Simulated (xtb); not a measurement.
Species: HOS, SMILES `O[S+]` (charge 1, multiplicity 1).

Q: Give a relaxed geometry from xtb with GFN2-xTB.

A: The end point of this relaxation, run as a singlet, with a HOMO–LUMO gap of only 0.04 eV (the atoms follow the SMILES, hydrogens last).
Bond lengths (Å): O1–S2 1.533, O1–H3 0.981. Bond angles (°): S2–O1–H3 125.4.
